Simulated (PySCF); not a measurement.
Method: PBE-D3(BJ)/def2-TZVP // B3LYP-D3(BJ)/def2-TZVP (PySCF). Gas-phase values, no solvent. One relaxed conformer stands for a flexible species; it need not be the lowest. Excitations are Tamm–Dancoff values on a coarser integration grid. The basis has no diffuse functions, so Rydberg states are missing or too high.

Reference species (SMILES): `SC(S)S` (neutral, multiplicity 1).

```yaml
HOMO: -5.34 eV
T1 excitation (TDA): 3.24 eV
LUMO: -1.91 eV
```

Changed species: `CSSS` (C–S–S–S torsion 83°, S–S–S–H torsion -91°).

**Question.** Give the shifts of the HOMO, T1 excitation (TDA) and LUMO.

**Answer.** the HOMO falls by 0.49 eV, to -5.83 eV; the T1 excitation (TDA) increases by 0.17 eV, to 3.41 eV; the LUMO drops by 0.20 eV, to -2.11 eV.
